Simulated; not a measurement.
Coupled-cluster diagnostics for Cu(CNMe)(NH2) (C2H5CuN2).

Geometry of the singlet (r2SCAN-D4/def2-SVP):

```csv
atom,x (Å),y (Å),z (Å)
C1,-0.049,0.101,0.034
C2,-2.076,0.958,1.388
Cu3,1.335,-0.524,-0.892
N4,-0.976,0.483,0.655
N5,2.745,-1.121,-1.835
H6,-2.986,0.399,1.119
H7,-2.245,2.027,1.181
H8,-1.895,0.834,2.467
H9,3.527,-1.587,-1.377
H10,2.621,-1.571,-2.741
```

Correlated methods freeze 13 core orbitals. Another isomer (singlet) lies 0.54 eV lower at PBE0-D4/def2-TZVP; other spin states weren't run for this one.

(1) Estimate the CCSD(T) correlation energy, the shares of MP2 and (T), T1 and the reference's ⟨S²⟩ for: charge 0, singlet, own geometry in def2-SVP; and the rough time on 2 threads of Arm Neoverse V1 on a shared host.

## Answers

(1) 
```csv
state,basis,correlation (eV),MP2 share (%),(T) share (%),T1,⟨S²⟩ (pure),wall time
"charge 0, singlet, own geometry",def2-SVP,-26.619,97.7,4.4,0.026,0.00 (0.00),19 s
```
Customary marks for T1 are 0.02 (closed shells), 0.045 (open shells) and about 0.05 (3d metals). T1 exceeds 0.02 in 1 of 1 rows and 0.045 in 0; the higher it lies, the less the single-reference result can be trusted.
